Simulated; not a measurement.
Consider the formal exchange of groups at a Ge–C bond: `F[Si@H]1S[C@@H]1[GeH3]` + `C=S` → `S=[CH][GeH3]` + `F[SiH]1CS1`.

Isolated molecules relaxed with PBE0-D4/def2-TZVP; ΔE leaves out vibrations. CCSD(T)/CBS adds triple-zeta CCSD(T) − MP2 to the extrapolated MP2 energy (def2 sets, frozen cores). This one scheme is used for every species. Functionals use def2-TZVPP. B3LYP here is the variant with VWN-RPA as its local correlation; programs differ in this. For Ge outer-core shells are correlated without core-valence functions, which leaves a few kJ/mol of doubt a bond. Scalar relativity is left out up to krypton.

Task: Is it downhill or uphill in electronic energy at CCSD(T)/CBS, and by how much? (An estimate is asked.)

Result: Computed: Uphill: ΔE = +2.4 kcal/mol.

Task: What do these levels give: PBE-D4, PBE0-D4, B3LYP-D4, ωB97M-V, B2PLYP, PBE, r2SCAN, PBE0, SCS-MP2/def2-TZVPP, CCSD/def2-TZVPP, HF/CBS(def2), CCSD/CBS(def2)? (Best estimate.)

Result: Computed: PBE-D4 0.8, PBE0-D4 1.4, B3LYP-D4 1.3, ωB97M-V 1.7, B2PLYP 1.2, PBE 0.1, r2SCAN 0.8, PBE0 0.7, SCS-MP2/def2-TZVPP 2.5, CCSD/def2-TZVPP 2.3, HF/CBS(def2) 1.2, CCSD/CBS(def2) 2.3 kcal/mol.

Largest T1 diagnostic among the species: 0.016.

In def2-TZVPP, CCSD(T) changes the Hartree–Fock value by +1.2 kcal/mol (the triples alone add +0.2 kcal/mol) and MP2 changes it by +1.5 kcal/mol. The D4 term adds +1.2 kcal/mol with B3LYP and +0.7 kcal/mol with PBE0; it sums over pairs of atoms, weighted by their polarisabilities, and B3LYP, whose exchange is more repulsive, gets the larger term.

Wall times of runs on species here (4 to 10 atoms): PBE-D4/def2-TZVPP single point (4 runs), 0.7 to 4.1 s each on 2 to 4 threads; B3LYP-D4/def2-TZVPP single point (4 runs), 0.85 to 7 s each on 2 to 4 threads; PBE0-D4/def2-TZVP relaxation (4 runs), 3.9 to 96 s each on 2 to 4 threads; PBE0-D4/def2-TZVP vibrational analysis (3 runs), 12 s to 1.7 min each on 2 threads. They ran on various Arm Neoverse and Intel Xeon processors. The hosts were shared, and the program was a development build.
